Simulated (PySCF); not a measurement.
# Working out the ionisation energy of Rn

Rn [Rn] (1S) → Rn⁺ [Xe] 4f14 5d10 6s2 6p5 (2P). Computed with PySCF 2.14 in aug-cc-pwCVDZ-PP with ECP60MDF (6s5p4d1f, 48 functions), with scalar relativity through the core potential. Frozen: 5s2 5p6 5d10. Energies in hartree (1 hartree = 27.21139 eV):

| part | Rn (lower) | Rn⁺ (upper) |
| --- | --- | --- |
| UHF | -287.538823 | -287.139259 |
| CCSD correlation | -0.110944 | -0.089619 |
| (T) | -0.001929 | -0.001223 |

**Question.** What does Hartree-Fock give?

**Answer.** (-287.139259) − (-287.538823) = 0.399564 hartree = 10.873 eV.

**Question.** What do CCSD and CCSD(T) give?

**Answer.** The CCSD correlation energies differ by 0.021325 hartree = 0.580 eV and the triples by 0.000706 hartree = 0.019 eV, so CCSD gives 11.453 eV and CCSD(T) 11.472 eV.

Reference: 10.748 eV (measured; NIST Atomic Spectra Database, ionization energies), between the lowest levels; spin-orbit coupling is absent from the calculation.

A double-zeta basis recovers only part of the correlation energy.

What remains against the reference includes basis incompleteness, the frozen core and higher excitations.
